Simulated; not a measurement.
The numbers below are computed, except where a source is named.
Th LXXXIII, configuration [He] 2s2 2p4.

Level of theory: Dirac Kohn-Sham, BLYP, spin-unpolarised, spherical densities, finite nucleus; open shells fill j = l - 1/2 first; Fermi nuclear charge, rms radius 5.7848 fm (a radial shooting solver on a logarithmic mesh with Libxc functionals).

Energy parts (eV):
part                      energy
total                 -421103.79
kinetic                549226.87
electron-nucleus      -986292.39
Hartree                 20092.90
exchange-correlation    -4131.16

Orbitals (lengths in bohr, moments of r in powers of bohr):
orbital  occ.  eigenvalue (eV)       <r^4>      <r^2>      <r>
1s1/2       2        -119080.1   2.185e-07  0.0002777  0.01408
2s1/2       2        -28878.26  0.00002726   0.003937  0.05721
2p1/2       2        -28378.06  0.00001534   0.002698  0.04627
2p3/2       2        -24753.07  0.00002723   0.003760  0.05569
3s1/2       0        -12097.33   0.0007362    0.02225   0.1391
3p1/2       0        -11921.44   0.0005866    0.01940   0.1287
3p3/2       0        -10906.88   0.0008626    0.02381   0.1432

The highest occupied level is 2p3/2 at -24753 eV. For comparison, the ionisation energy in NIST's Atomic Spectra Database is 24940 eV (theoretical). In exact Kohn-Sham theory the highest level is minus the ionisation energy, but local and semilocal functionals leave it too shallow, through self-interaction and a potential that decays too fast; potentials with the right tail come closer. The density falls to 0.001 e/bohr^3 at r = 0.25 bohr. The electron density at the nucleus is 5.013e+06 e/bohr^3.

Beside tabulated values, note that spin-unpolarised runs miss the spin-polarisation part of the exchange energy of open shells.

Cost: the calculation behind this took 0.05 s of wall time on one thread (processor not recorded).
